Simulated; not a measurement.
Xe, 54 electrons, occupied as [Kr] 4d10 5s2 5p5.5 6s0.5 (fractional occupations, a model configuration). All-electron calculation, Dirac Kohn-Sham, LDA (Slater exchange, Perdew-Wang correlation), spin-unpolarised, spherical densities, point nucleus; open shells fill j = l - 1/2 first. Program: a radial shooting solver on a logarithmic mesh with Libxc functionals.

Unscreened Slater integrals over Kohn-Sham orbitals (eV). Large and small components are both included. Empty in this configuration: 6p1/2.

| integral | value |
|---|---|
| F0(6s1/2,6s1/2) | 3.8869 |
| F0(6s1/2,5p3/2) | 4.9508 |
| G1(6s1/2,5p3/2) | 0.36739 |
| F0(6s1/2,5p1/2) | 4.9710 |
| G1(6s1/2,5p1/2) | 0.30801 |
| F0(6s1/2,5s1/2) | 5.0312 |
| G0(6s1/2,5s1/2) | 0.15844 |
| F0(6s1/2,6p1/2) | 3.0906 |
| G1(6s1/2,6p1/2) | 1.7454 |
| F0(5p3/2,5p3/2) | 10.713 |
| F2(5p3/2,5p3/2) | 5.6757 |
| F0(5p3/2,5p1/2) | 10.975 |
| G2(5p3/2,5p1/2) | 5.7889 |
| F0(5p3/2,5s1/2) | 11.781 |
| G1(5p3/2,5s1/2) | 7.5662 |
| F0(5p3/2,6p1/2) | 3.4759 |
| G2(5p3/2,6p1/2) | 0.11129 |
| F0(5p1/2,5p1/2) | 11.262 |
| F0(5p1/2,5s1/2) | 12.150 |
| G1(5p1/2,5s1/2) | 8.0976 |
| F0(5p1/2,6p1/2) | 3.4839 |
| G0(5p1/2,6p1/2) | 0.086695 |
| F0(5s1/2,5s1/2) | 13.321 |
| F0(5s1/2,6p1/2) | 3.5083 |
| G1(5s1/2,6p1/2) | 0.13481 |
| F0(6p1/2,6p1/2) | 2.6759 |

The run behind this took 0.17 s (wall time) on one thread (processor not recorded).
